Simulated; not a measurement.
The numbers below are computed, except where a source is named.
Neutral oganesson, 118 electrons, occupied as [Rn] 5f14 6d10 7s2 7p6 (a chosen configuration; the ground configuration is not known).

Code: a radial shooting solver on a logarithmic mesh with Libxc functionals. Model: Dirac Kohn-Sham, exchange-only PBE, spin-unpolarised, spherical densities, point nucleus.

Energy parts (eV):
part                   energy
total             -1501817.51
kinetic            2416720.73
electron-nucleus  -4417489.19
Hartree             520324.96
exchange            -21374.01

Orbitals (lengths in bohr, moments of r in powers of bohr; <r^-3> diverges for s and p1/2; r(90%) holds 90 % of the orbital's charge):
orbital  occ.  eigenvalue (eV)  <r^-3>       <r>  r(90%)
1s1/2       2        -224864.9       -  0.008649  0.0168
2s1/2       2        -47046.98       -   0.03558  0.0583
2p1/2       2        -45554.16       -   0.02723  0.0487
2p3/2       4        -30592.92   91050   0.04196  0.0685
3s1/2       2        -12755.79       -   0.09574   0.143
3p1/2       2        -12117.44       -   0.08837   0.136
3p3/2       4        -8458.294   25430    0.1147   0.173
3d3/2       4        -7626.146    4623   0.09744   0.152
3d5/2       6        -7057.212    2921    0.1042   0.161
4s1/2       2        -3753.078       -    0.2060   0.296
4p1/2       2        -3454.485       -    0.2019   0.294
4p3/2       4        -2392.781    7647    0.2493   0.359
4d3/2       4        -1982.816    1375    0.2401   0.354
4d5/2       6        -1825.238   833.3    0.2519   0.371
4f5/2       6        -1289.690   230.6    0.2307   0.350
4f7/2       8        -1242.535   206.3    0.2362   0.357
5s1/2       2        -1037.438       -    0.4044   0.569
5p1/2       2        -904.2160       -    0.4103   0.582
5p3/2       4        -588.0862    2274    0.5001   0.707
5d3/2       4        -410.5045   376.5    0.5224   0.750
5d5/2       6        -368.4585   223.4    0.5471   0.785
5f5/2       6        -155.3143   49.25    0.6067   0.902
5f7/2       8        -145.5464   43.39    0.6208   0.923
6s1/2       2        -221.5547       -    0.7991    1.12
6p1/2       2        -170.7082       -    0.8433    1.19
6p3/2       4         -95.1744   513.7     1.057    1.49
6d3/2       4         -37.8997   63.86     1.265    1.84
6d5/2       6         -30.9857   36.05     1.347    1.96
7s1/2       2         -26.8164       -     1.790    2.55
7p1/2       2         -13.8037       -     2.091    3.05
7p3/2       4          -4.6795   48.65     3.054    4.61

The highest occupied level is 7p3/2 at -4.679 eV. Summed over all electrons, <r^2> = 101.3 bohr^2, which gives a Langevin (diamagnetic) susceptibility term of -80.2 x 10^-6 cm^3/mol.

Cost: the calculation behind this needed 0.3 s on one thread (processor not recorded).
